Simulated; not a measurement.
Results of a calculation; reference values are marked as such.
All-electron atom: Pa51+ in [Kr] 4d4.

Level of theory: scalar-relativistic Kohn-Sham, LDA (Slater exchange, VWN5 correlation), spin-polarised, spherical densities, finite nucleus; open shells are filled with parallel spins first (spin-orbit coupling, left out, can overturn this in heavy ions); Fermi nuclear charge, rms radius 5.6995 fm (a radial shooting solver on a logarithmic mesh with Libxc functionals).

Energy parts (eV):
| part | energy |
|---|---|
| total | -688136.58 |
| kinetic | 812833.95 |
| electron-nucleus | -1628480.23 |
| Hartree | 136791.19 |
| exchange-correlation | -9281.49 |

Orbitals (lengths in bohr, moments of r in powers of bohr; r(max) is where P^2 peaks):
| orbital | occ. | eigenvalue (eV) | r(max) | <1/r> |
|---|---|---|---|---|
| 1s up | 1 | -115437.2 | 0.008298 | 120.1 |
| 1s down | 1 | -115436.9 | 0.008298 | 120.1 |
| 2s up | 1 | -23638.63 | 0.04916 | 28.33 |
| 2s down | 1 | -23632.77 | 0.04915 | 28.33 |
| 2p up | 3 | -20169.39 | 0.04185 | 23.82 |
| 2p down | 3 | -20164.24 | 0.04184 | 23.83 |
| 3s up | 1 | -7833.347 | 0.1384 | 10.57 |
| 3s down | 1 | -7829.285 | 0.1384 | 10.57 |
| 3p up | 3 | -6860.674 | 0.1405 | 9.308 |
| 3p down | 3 | -6856.301 | 0.1405 | 9.311 |
| 3d up | 5 | -6022.196 | 0.1144 | 8.646 |
| 3d down | 5 | -6016.710 | 0.1145 | 8.647 |
| 4s up | 1 | -3598.805 | 0.2953 | 5.052 |
| 4s down | 1 | -3585.018 | 0.2952 | 5.051 |
| 4p up | 3 | -3243.321 | 0.3097 | 4.567 |
| 4p down | 3 | -3229.781 | 0.3097 | 4.563 |
| 4d up | 4 | -2911.340 | 0.3041 | 4.253 |
| 4d down | 0 | -2897.725 | 0.3041 | 4.251 |

The highest occupied level is 4d up at -2911.3 eV. The electron density at the nucleus is 6.271e+06 e/bohr^3 (large components only). The density falls to 0.001 e/bohr^3 at r = 0.86 bohr. Spin moment in Bohr magnetons: 4. The spin density at the nucleus is -130.94 e/bohr^3 (1s -21.37, 2s -92.20, 3s -32.83, 4s 15.46).

Time and hardware: the calculation behind this took 0.17 s (wall time) on one thread (processor not recorded).
